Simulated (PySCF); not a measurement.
PySCF input for C3H6GaNO, SMILES [CH3][Ga]([CH3])[N]=C=O, PBE/def2-TZVP. The structure is a stationary point at PBE0-D3(BJ)/def2-SVP. One conformer was computed; it need not be the lowest.

```python
import numpy as np
from pyscf import gto, scf, dft, lo
from pyscf.data import radii
from pyscf.prop.polarizability import rks as pol

mol = gto.M(
    atom='''
    Ga   -0.60188303    0.25797517   -0.28506626
    C    -2.07441497   -1.02519072   -0.30579493
    H    -1.76815650   -1.93344496   -0.84796748
    H    -2.98212099   -0.62026163   -0.77448086
    H    -2.31377721   -1.32942530    0.72538744
    C    -0.45581665    2.10884280   -0.89189065
    H     0.33314147    2.18625655   -1.65649635
    H    -0.15485951    2.75255104   -0.05054943
    H    -1.39583083    2.49143507   -1.31327057
    N     0.95609804   -0.40864829    0.45329470
    C     1.96545320   -0.84207448    0.93046822
    O     2.95449518   -1.26665857    1.39808405
    ''',
    basis='def2-TZVP',
    charge=0,
    spin=0,
    max_memory=1600,
    verbose=4,
)
mf = dft.RKS(mol, xc='pbe').density_fit(auxbasis='def2-universal-jkfit')
mf.grids.level = 3
mf.conv_tol = 1e-10
mf.max_cycle = 100
mf.kernel()
mf.analyze()

# [left out here: the lines that compute and print the populations, bond orders and multipoles]
```

Output:

```
PySCF version 2.14.0

[INPUT] verbose = 4
[INPUT] num. atoms = 12
[INPUT] num. electrons = 70
[INPUT] charge = 0
[INPUT] spin (= nelec alpha-beta = 2S) = 0
[INPUT] symmetry False subgroup None
[INPUT] Mole.unit = angstrom
[INPUT] Symbol           X                Y                Z      unit          X                Y                Z       unit  Magmom
[INPUT]  1 Ga    -0.601883030000   0.257975170000  -0.285066260000 AA   -1.137394085723   0.487502418238  -0.538697158754 Bohr   0.0
[INPUT]  2 C     -2.074414970000  -1.025190720000  -0.305794930000 AA   -3.920076161998  -1.937329686246  -0.577868667981 Bohr   0.0
[INPUT]  3 H     -1.768156500000  -1.933444960000  -0.847967480000 AA   -3.341331530370  -3.653681451321  -1.602426299738 Bohr   0.0
[INPUT]  4 H     -2.982120990000  -0.620261630000  -0.774480860000 AA   -5.635391941417  -1.172124606276  -1.463556714118 Bohr   0.0
[INPUT]  5 H     -2.313777210000  -1.329425300000   0.725387440000 AA   -4.372405240160  -2.512249720068   1.370783595799 Bohr   0.0
[INPUT]  6 C     -0.455816650000   2.108842800000  -0.891890650000 AA   -0.861368631517   3.985135331761  -1.685429061560 Bohr   0.0
[INPUT]  7 H      0.333141470000   2.186256550000  -1.656496350000 AA    0.629546139035   4.131426117536  -3.130324427842 Bohr   0.0
[INPUT]  8 H     -0.154859510000   2.752551040000  -0.050549430000 AA   -0.292642061684   5.201567609487  -0.095524578453 Bohr   0.0
[INPUT]  9 H     -1.395830830000   2.491435070000  -1.313270570000 AA   -2.637737984924   4.708129939437  -2.481721704751 Bohr   0.0
[INPUT] 10 N      0.956098040000  -0.408648290000   0.453294700000 AA    1.806763443833  -0.772233349372   0.856602836717 Bohr   0.0
[INPUT] 11 C      1.965453200000  -0.842074480000   0.930468220000 AA    3.714168258650  -1.591290143686   1.758330103412 Bohr   0.0
[INPUT] 12 O      2.954495180000  -1.266658570000   1.398084050000 AA    5.583186726548  -2.393637790633   2.641995953623 Bohr   0.0

nuclear repulsion = 395.067216920513
number of shells = 95
number of NR pGTOs = 378
number of NR cGTOs = 239
basis = def2-TZVP
ecp = {}


[settings echo left out]
init E= -2172.21421478577
  HOMO = -0.315592341087879  LUMO = -0.0819064900208241  gap/eV = 6.35892
cycle= 1 E= -2172.02127300414  delta_E= 0.193  |g|= 1.44  |ddm|= 3.02
  HOMO = -0.122728896710382  LUMO = -0.0646180086533903  gap/eV = 1.58128
cycle= 2 E= -2170.79777066044  delta_E= 1.22  |g|= 2.93  |ddm|=  2.8
  HOMO = -0.210503349877442  LUMO = -0.0465023958391981  gap/eV = 4.46269
cycle= 3 E= -2172.14358229486  delta_E= -1.35  |g|= 0.925  |ddm|= 2.22
  HOMO = -0.236548295912226  LUMO = -0.0621951144489533  gap/eV = 4.74439
cycle= 4 E= -2172.31594318435  delta_E= -0.172  |g|= 0.189  |ddm|= 0.554
  HOMO = -0.228517362960612  LUMO = -0.0682218786385533  gap/eV = 4.36186
cycle= 5 E= -2172.31643407014  delta_E= -0.000491  |g|= 0.184  |ddm|=  0.2
  HOMO = -0.233984279866332  LUMO = -0.0705588307006266  gap/eV = 4.44703
cycle= 6 E= -2172.32284543324  delta_E= -0.00641  |g|= 0.0285  |ddm|= 0.116
  HOMO = -0.232839109722478  LUMO = -0.0678837540121151  gap/eV = 4.48866
cycle= 7 E= -2172.32306108541  delta_E= -0.000216  |g|= 0.00801  |ddm|= 0.0273
  HOMO = -0.233016872481039  LUMO = -0.0682751632778746  gap/eV = 4.48285
cycle= 8 E= -2172.32307369618  delta_E= -1.26e-05  |g|= 0.00216  |ddm|= 0.00601
  HOMO = -0.233141218671551  LUMO = -0.0683274815329824  gap/eV = 4.48481
cycle= 9 E= -2172.32307478606  delta_E= -1.09e-06  |g|= 0.000501  |ddm|= 0.00238
  HOMO = -0.233123714983803  LUMO = -0.0683053791455777  gap/eV = 4.48494
cycle= 10 E= -2172.32307485781  delta_E= -7.18e-08  |g|= 7.21e-05  |ddm|= 0.000497
  HOMO = -0.233128921454937  LUMO = -0.0683056557042576  gap/eV = 4.48507
cycle= 11 E= -2172.32307485874  delta_E= -9.27e-10  |g|= 3.95e-05  |ddm|= 7.11e-05
  HOMO = -0.233124922267631  LUMO = -0.0683038165166536  gap/eV = 4.48501
cycle= 12 E= -2172.32307485904  delta_E= -3.03e-10  |g|= 4.56e-06  |ddm|= 3.14e-05
  HOMO = -0.2331254515987  LUMO = -0.06830405785621  gap/eV = 4.48502
cycle= 13 E= -2172.32307485905  delta_E= -4.09e-12  |g|= 2.97e-06  |ddm|= 5.15e-06
  HOMO = -0.233125176246932  LUMO = -0.0683039687560196  gap/eV = 4.48501
Extra cycle  E= -2172.32307485906  delta_E= -1.55e-11  |g|= 4.8e-06  |ddm|= 4.23e-06
converged SCF energy = -2172.32307485906
**** SCF Summaries ****
Total Energy =                       -2172.323074859063581
Nuclear Repulsion Energy =             395.067216920513033
One-electron Energy =                -3805.773613547356945
Two-electron Energy =                 1238.383321767780217
Two-electron Coulomb Energy =         1346.866408617467187
DFT Exchange-Correlation Energy =     -108.483086849686927
HOMO-LUMO gap [eV] =                     4.485013501317745
**** MO energy ****
MO #1   energy= -370.937852836143  occ= 2
MO #2   energy= -45.3347803233328  occ= 2
MO #3   energy= -40.1802439853169  occ= 2
MO #4   energy= -40.1756039589163  occ= 2
MO #5   energy= -40.1746156825101  occ= 2
[...]
pop of  1 C 4f+0          0.00059
pop of  1 C 4f+1          0.00011
pop of  1 C 4f+2          0.00002
pop of  1 C 4f+3          0.00018
pop of  2 H 1s            0.85175
pop of  2 H 2s            0.00398
pop of  2 H 3s            0.00236
pop of  2 H 2px           0.00019
pop of  2 H 2py           0.00045
pop of  2 H 2pz           0.00015
pop of  3 H 1s            0.86184
pop of  3 H 2s            0.00371
pop of  3 H 3s            0.00231
pop of  3 H 2px           0.00044
pop of  3 H 2py           0.00020
pop of  3 H 2pz           0.00013
pop of  4 H 1s            0.85167
pop of  4 H 2s            0.00395
pop of  4 H 3s            0.00235
pop of  4 H 2px           0.00015
pop of  4 H 2py           0.00019
pop of  4 H 2pz           0.00045
pop of  5 C 1s            1.99985
pop of  5 C 2s            1.08062
pop of  5 C 3s            0.00148
pop of  5 C 4s            0.00256
pop of  5 C 5s            0.00023
pop of  5 C 2px           1.13151
pop of  5 C 2py           1.21423
pop of  5 C 2pz           1.13721
pop of  5 C 3px           0.00146
pop of  5 C 3py           0.00187
pop of  5 C 3pz           0.00096
pop of  5 C 4px           0.00032
pop of  5 C 4py           0.00014
pop of  5 C 4pz           0.00010
pop of  5 C 3dxy          0.00029
pop of  5 C 3dyz          0.00044
pop of  5 C 3dz^2         0.00043
pop of  5 C 3dxz          0.00090
pop of  5 C 3dx2-y2       0.00062
pop of  5 C 4dxy          0.00022
pop of  5 C 4dyz          0.00026
pop of  5 C 4dz^2         0.00005
pop of  5 C 4dxz          0.00020
pop of  5 C 4dx2-y2       0.00013
pop of  5 C 4f-3          0.00027
pop of  5 C 4f-2          0.00019
pop of  5 C 4f-1          0.00020
pop of  5 C 4f+0          0.00005
pop of  5 C 4f+1          0.00030
pop of  5 C 4f+2          0.00086
pop of  5 C 4f+3          0.00001
pop of  6 H 1s            0.85168
pop of  6 H 2s            0.00396
pop of  6 H 3s            0.00235
pop of  6 H 2px           0.00030
pop of  6 H 2py           0.00023
pop of  6 H 2pz           0.00027
pop of  7 H 1s            0.85172
pop of  7 H 2s            0.00398
pop of  7 H 3s            0.00236
pop of  7 H 2px           0.00009
pop of  7 H 2py           0.00036
pop of  7 H 2pz           0.00034
pop of  8 H 1s            0.86185
pop of  8 H 2s            0.00371
pop of  8 H 3s            0.00231
pop of  8 H 2px           0.00041
pop of  8 H 2py           0.00024
pop of  8 H 2pz           0.00012
pop of  9 N 1s            1.99989
pop of  9 N 2s            1.29961
pop of  9 N 3s            0.00486
pop of  9 N 4s            0.00132
pop of  9 N 5s            0.00019
pop of  9 N 2px           1.30766
pop of  9 N 2py           1.39735
pop of  9 N 2pz           1.37947
pop of  9 N 3px           0.00348
pop of  9 N 3py           0.00487
pop of  9 N 3pz           0.00445
pop of  9 N 4px           0.00098
pop of  9 N 4py           0.00036
pop of  9 N 4pz           0.00023
pop of  9 N 3dxy          0.00186
pop of  9 N 3dyz          0.00050
pop of  9 N 3dz^2         0.00060
pop of  9 N 3dxz          0.00198
pop of  9 N 3dx2-y2       0.00178
pop of  9 N 4dxy          0.00020
pop of  9 N 4dyz          0.00006
pop of  9 N 4dz^2         0.00010
pop of  9 N 4dxz          0.00021
pop of  9 N 4dx2-y2       0.00019
pop of  9 N 4f-3          0.00058
pop of  9 N 4f-2          0.00044
pop of  9 N 4f-1          0.00007
pop of  9 N 4f+0          0.00026
pop of  9 N 4f+1          0.00037
pop of  9 N 4f+2          0.00042
pop of  9 N 4f+3          0.00041
pop of  10 C 1s           1.99985
pop of  10 C 2s           0.80514
pop of  10 C 3s           0.01312
pop of  10 C 4s           0.00144
pop of  10 C 5s           0.00036
pop of  10 C 2px          0.91242
pop of  10 C 2py          0.90575
pop of  10 C 2pz          0.88802
pop of  10 C 3px          0.01551
pop of  10 C 3py          0.00615
pop of  10 C 3pz          0.00635
pop of  10 C 4px          0.00101
pop of  10 C 4py          0.00037
pop of  10 C 4pz          0.00026
pop of  10 C 3dxy         0.00353
pop of  10 C 3dyz         0.00144
pop of  10 C 3dz^2        0.00248
pop of  10 C 3dxz         0.00312
pop of  10 C 3dx2-y2      0.00378
pop of  10 C 4dxy         0.00017
pop of  10 C 4dyz         0.00006
pop of  10 C 4dz^2        0.00012
pop of  10 C 4dxz         0.00017
pop of  10 C 4dx2-y2      0.00017
pop of  10 C 4f-3         0.00190
pop of  10 C 4f-2         0.00144
pop of  10 C 4f-1         0.00017
pop of  10 C 4f+0         0.00098
pop of  10 C 4f+1         0.00093
pop of  10 C 4f+2         0.00135
pop of  10 C 4f+3         0.00107
pop of  11 O 1s           1.99993
pop of  11 O 2s           1.66240
pop of  11 O 3s           0.01057
pop of  11 O 4s           0.00059
pop of  11 O 5s           0.00007
pop of  11 O 2px          1.51356
pop of  11 O 2py          1.58430
pop of  11 O 2pz          1.55773
pop of  11 O 3px          0.00290
pop of  11 O 3py          0.00373
pop of  11 O 3pz          0.00345
pop of  11 O 4px          0.00038
pop of  11 O 4py          0.00022
pop of  11 O 4pz          0.00021
pop of  11 O 3dxy         0.00446
pop of  11 O 3dyz         0.00134
pop of  11 O 3dz^2        0.00206
pop of  11 O 3dxz         0.00488
pop of  11 O 3dx2-y2      0.00431
pop of  11 O 4dxy         0.00028
pop of  11 O 4dyz         0.00008
pop of  11 O 4dz^2        0.00010
pop of  11 O 4dxz         0.00031
pop of  11 O 4dx2-y2      0.00026
pop of  11 O 4f-3         0.00035
pop of  11 O 4f-2         0.00026
pop of  11 O 4f-1         0.00003
pop of  11 O 4f+0         0.00018
pop of  11 O 4f+1         0.00015
pop of  11 O 4f+2         0.00024
pop of  11 O 4f+3         0.00019
 [note: PySCF takes these on meta-Lowdin orbitals]
 ** Mulliken atomic charges  **
charge of    0Ga =      0.68132
charge of    1C =     -0.57794
charge of    2H =      0.14112
charge of    3H =      0.13136
charge of    4H =      0.14123
charge of    5C =     -0.57794
charge of    6H =      0.14121
charge of    7H =      0.14115
charge of    8H =      0.13135
charge of    9N =     -0.41474
charge of   10C =      0.42137
charge of   11O =     -0.35951
Dipole moment(X, Y, Z, Debye): -3.19527,  1.36901, -1.51188
Mulliken charges [ 0.3438 -0.4956  0.1481  0.1393  0.1475 -0.4956  0.1477  0.1479  0.1393
 -0.2175  0.2071 -0.212 ] spin [0. 0. 0. 0. 0. 0. 0. 0. 0. 0. 0. 0.]
lowdin charges [ 0.3084 -0.4843  0.1411  0.132   0.1414 -0.4843  0.1413  0.1412  0.132
  0.0638 -0.4062  0.1738] spin [0. 0. 0. 0. 0. 0. 0. 0. 0. 0. 0. 0.]
meta_lowdin charges [ 0.6813 -0.5779  0.1411  0.1314  0.1412 -0.5779  0.1412  0.1412  0.1314
 -0.4147  0.4214 -0.3595] spin [0. 0. 0. 0. 0. 0. 0. 0. 0. 0. 0. 0.]
IAO charges [ 0.9024 -0.7468  0.1701  0.1602  0.1702 -0.7468  0.1702  0.1702  0.1602
 -0.5019  0.4621 -0.37  ] spin [0. 0. 0. 0. 0. 0. 0. 0. 0. 0. 0. 0.]
bond order Ga1-C2: Mayer 1.000, Wiberg (Lowdin) 1.172
bond order Ga1-H3: Mayer 0.018, Wiberg (Lowdin) 0.104
bond order C2-H3: Mayer 0.942, Wiberg (Lowdin) 0.895
bond order C2-H4: Mayer 0.944, Wiberg (Lowdin) 0.906
bond order Ga1-H5: Mayer 0.019, Wiberg (Lowdin) 0.104
bond order C2-H5: Mayer 0.941, Wiberg (Lowdin) 0.894
bond order Ga1-C6: Mayer 1.000, Wiberg (Lowdin) 1.172
bond order Ga1-H7: Mayer 0.018, Wiberg (Lowdin) 0.104
bond order C6-H7: Mayer 0.942, Wiberg (Lowdin) 0.895
bond order Ga1-H8: Mayer 0.018, Wiberg (Lowdin) 0.104
bond order C6-H8: Mayer 0.942, Wiberg (Lowdin) 0.895
bond order C6-H9: Mayer 0.944, Wiberg (Lowdin) 0.906
bond order Ga1-N10: Mayer 1.036, Wiberg (Lowdin) 1.149
bond order Ga1-C11: Mayer 0.023, Wiberg (Lowdin) 0.265
bond order N10-C11: Mayer 1.918, Wiberg (Lowdin) 2.565
bond order N10-O12: Mayer 0.226, Wiberg (Lowdin) 0.314
bond order C11-O12: Mayer 2.096, Wiberg (Lowdin) 2.816
dipole / D [-3.1953  1.369  -1.5119] traceless quadrupole (Buckingham) / D A [[-7.1306  4.5927 -6.5314]
 [ 4.5927  2.3744  3.4868]
 [-6.5314  3.4868  4.7562]]
ESP charges [ 1.0346 -0.8743  0.208   0.1867  0.2074 -0.8689  0.2064  0.2063  0.1852
 -0.7156  0.6189 -0.3948]
Isotropic polarizability 74.877718588
Polarizability anisotropy 26.9104363453
```

Self-consistency was reached.
